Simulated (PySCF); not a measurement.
Point-charge models of `[F][Ti]1([F])([F])([F])<-[NH2]CC[NH2]->1` (TiF4(en)) against its computed dipole.

Coordinates (PBE0-D3(BJ)/def2-SVP, Å) and charges (e) from the PBE0/pcSseg-1 (pcSseg-2 on Ti) density (PySCF):

```
atom       x       y       z  Mulliken      IAO  Hirshfeld  ESP-fitted
 Ti1  -1.206  -1.224   0.038   +1.4013  +1.6518    +0.6289     +1.2639
  F2  -0.868  -0.883   1.778   -0.4507  -0.5351    -0.2853     -0.4464
  F3  -0.915  -0.923  -1.718   -0.4510  -0.5352    -0.2850     -0.4461
  N4   1.057  -0.925   0.012   -0.5247  -0.5204    -0.1446     -0.5743
  C5   1.377   0.444  -0.378   -0.0639  -0.1543    -0.0102     +0.0575
  C6   0.431   1.397   0.332   -0.0628  -0.1541    -0.0100     +0.0632
  N7  -0.943   1.042  -0.004   -0.5249  -0.5205    -0.1446     -0.5594
  H8   1.355  -1.133   0.965   +0.2198  +0.2753    +0.1348     +0.2987
  H9   1.472  -1.609  -0.616   +0.2264  +0.2803    +0.1442     +0.3007
 H10   2.424   0.721  -0.165   +0.1330  +0.1358    +0.0493     +0.0290
 H11   1.225   0.517  -1.466   +0.1453  +0.1581    +0.0529     +0.0908
 H12   0.542   1.284   1.421   +0.1449  +0.1577    +0.0532     +0.0884
 H13   0.682   2.441   0.075   +0.1330  +0.1359    +0.0494     +0.0265
 H14  -1.188   1.308  -0.957   +0.2200  +0.2755    +0.1348     +0.2944
 H15  -1.616   1.462   0.635   +0.2265  +0.2803    +0.1442     +0.2949
 F16  -2.941  -0.967   0.055   -0.3862  -0.4657    -0.2558     -0.3910
 F17  -0.916  -2.953   0.054   -0.3860  -0.4654    -0.2557     -0.3909
```

Task: Form Σ q r in debye for every column and set it beside the full dipole.

Result: The full density gives (5.13, 5.22, -0.14) D, 7.32 D in size; dipole vectors point from the negative to the positive end.

```
    scheme    μx    μy     μz  size (D)  share of the full size (%)  angle to the full dipole (°)
  Mulliken  5.29  5.39  -0.14      7.55                         103                             0
       IAO  5.41  5.50  -0.14      7.72                         105                             0
 Hirshfeld  4.56  4.64  -0.12      6.51                          89                             0
ESP-fitted  5.16  5.25  -0.14      7.37                         101                             0
```

Task: Which set comes closest?

Result: Length of the difference vector: ESP-fitted 0.05 D, Mulliken 0.23 D, IAO 0.40 D, Hirshfeld 0.81 D. Closest: ESP-fitted. ESP charges are fitted to the potential around the molecule, whose slowest-falling term is the dipole's. The schemes that divide the density aren't constrained to reproduce the dipole.

Task: What is left for the Hirshfeld atoms' own dipoles?

Result: The Hirshfeld atoms' densities add up to the full density, so μ = Σ q r + Σ (atomic dipoles). The atomic dipoles sum to (5.13, 5.22, -0.14) − (4.56, 4.64, -0.12) = (0.57, 0.58, -0.02) D, 0.81 D in size.

Task: With the origin at the mean of the coordinates, (-0.002, 0.000, 0.004) Å, which are the largest single terms, by size, of the Mulliken dipole along the direction of the full one?

Result: Ti1 -11.56, F16 +5.10, F17 +5.09, F2 +2.75, F3 +2.74 D; all 17 atoms together +7.55 D. The single terms depend on the origin, their sum doesn't.

Task: Give the size of the full dipole in other units.

Result: 7.32 D = 2.880 au = 1.524 e·Å = 24.42 × 10⁻³⁰ C·m.

Isolated species at its PBE0-D3(BJ)/def2-SVP geometry, gas phase.

Run time: the PBE0/pcSseg-1 Ti:pcSseg-2 NMR shielding run behind this (17 atoms in its input) took 70 s on 2 threads of AMD EPYC 7R43, with a peak memory of 2 GiB. The host was shared with other jobs.
